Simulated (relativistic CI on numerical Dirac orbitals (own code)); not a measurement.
**Sensitivity of the levels of Cm XXIII to α and to the nuclear radius**

Method of calculation: Dirac-Coulomb-Breit CI, KLI orbitals optimised for each configuration, derivatives by finite differences, unscaled Slater integrals, QED left out (own radial code, finite nucleus).

CI space (outside the closed core [Kr] 4d10 4f14): 5s²5p⁶5d⁶, 5s²5p⁶5d⁵5f, 5s²5p⁶5d⁵6s, 5s²5p⁴5d⁸, 5s5p⁶5d⁷, 5s²5p⁶5d⁴6s², 5p⁶5d⁸, 5s5p⁶5d⁵6s². Levels of other configurations are missing.

With x = (α/α₀)² − 1 an excitation energy changes as ω = ω₀ + qx; K = 2q/ω₀ is the relative enhancement. Terms are leading LS components, so labels can repeat. The field-shift factor is F = δν/δ⟨r²⟩ for the transition from the lowest level.

Lowest level 5s²5p⁶5d⁶ ³F4.

```csv
Level,ω₀ (cm⁻¹),q (cm⁻¹),K,F (GHz/fm²)
5s²5p⁶5d⁶ ³P2,13008,877.3,0.135,-1.25
5s²5p⁶5d⁶ ³P0,43971,10330,0.47,2.88
5s²5p⁶5d⁶ ⁵D3,91380,108000,2.36,14.9
5s²5p⁶5d⁶ ⁵D4,97469,101600,2.09,14.8
5s²5p⁶5d⁶ ⁵D1,99369,108100,2.18,15.1
5s²5p⁶5d⁶ ³G5,115670,102900,1.78,15.2
5s²5p⁶5d⁶ ³H6,118004,103100,1.75,15.3
5s²5p⁶5d⁶ ³F2,124677,104800,1.68,13.1
5s²5p⁶5d⁶ ³D3,128356,105700,1.65,16.2
5s²5p⁶5d⁶ ³P0,145799,99970,1.37,15.5
5s²5p⁶5d⁶ ³P1,152367,108800,1.43,16.9
5s²5p⁶5d⁶ ³D2,152822,114100,1.49,17.9
5s²5p⁶5d⁶ ¹G4,155114,109500,1.41,17
5s²5p⁶5d⁶ ³F3,159483,104200,1.31,16.3
5s²5p⁶5d⁶ ⁵D2,195921,210900,2.15,27.8
5s²5p⁶5d⁶ ⁵D0,201501,208400,2.07,31.3
5s²5p⁶5d⁶ ³H4,211735,209900,1.98,29.1
5s²5p⁶5d⁶ ⁵D3,216975,207100,1.91,29.4
5s²5p⁶5d⁶ ³H5,221869,211000,1.9,30.3
5s²5p⁶5d⁶ ³G3,231535,212600,1.84,31.3
5s²5p⁶5d⁶ ¹I6,231800,209700,1.81,30.8
5s²5p⁶5d⁶ ³D1,235752,205600,1.74,29.7
5s²5p⁶5d⁶ ³F2,243265,209500,1.72,28
```

At this charge energies of transitions that change n are usually good to better than 1 %, and those within a shell (Δn = 0) to a few per cent. Terms inside the open d or f shell come out 10 to 20 % too wide with unscaled integrals.
